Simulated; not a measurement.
Consider the formal exchange of groups at the Se–C bond: `CSC#C[SeH]` + `FCS` → `FC(S)[SeH]` + `C#CSC`.

Calculated with an electronic-structure code (gas phase, PBE0-D4/def2-TZVP geometries, no zero-point term in ΔE). CBS: MP2 limit from def2 TZ/QZ plus the TZ coupled-cluster correction, frozen cores. DFT in def2-TZVPP. For Se outer-core shells are correlated without core-valence functions, which leaves a few kJ/mol of doubt a bond. Scalar relativity is left out up to krypton. One conformer a species, not always the lowest.

Q: Is it downhill or uphill in electronic energy at CCSD(T)/CBS, and by how much? (An estimate is asked.)

A: Computed: Uphill: ΔE = +17.0 kJ/mol.

Q: What do these levels give: B2PLYP, PBE, BHLYP, HF/def2-SVP, MP2/def2-QZVPP, MP2/CBS(def2)? (Estimate.)

A: The calculation gave: B2PLYP 26.9, PBE 30.0, BHLYP 29.2, HF/def2-SVP 34.7, MP2/def2-QZVPP 21.4, MP2/CBS(def2) 19.1 kJ/mol.

Largest T1 diagnostic among the species: 0.012.

Leaving LDA and LC-ωPBE aside and taking each functional with its dispersion term where it has one, the values, not all of them listed here, spread over 11.4 kJ/mol, from ωB97M-V to B97M-V. LDA lies −3.7 kJ/mol from PBE without D4. The D4 term adds −3.5 kJ/mol with B3LYP and −1.5 kJ/mol with PBE0; it sums over pairs of atoms, weighted by their polarisabilities, and B3LYP, whose exchange is more repulsive, gets the larger term. In def2-TZVPP, CCSD(T) changes the Hartree–Fock value by −7.4 kJ/mol (the triples alone add −0.6 kJ/mol) and MP2 changes it by −5.3 kJ/mol.

B3LYP here is the variant with VWN-RPA as its local correlation; programs differ in this.

Wall-clock times of runs on species here (6 to 9 atoms): LC-wPBE/def2-TZVPP single point (4 runs), 1.4 to 6.5 s each; B97M-V/def2-TZVPP single point (4 runs), 4.9 to 18 s each; MP2/def2-QZVPP single point (4 runs), 7 to 51 s each; PBE0-D4/def2-TZVP vibrational analysis (4 runs), 38 s to 4.3 min each. They ran on 2 to 4 threads of Arm Neoverse V1 or Intel Xeon at 2.5 GHz (where recorded). Some hosts were shared, and the program was a development build.
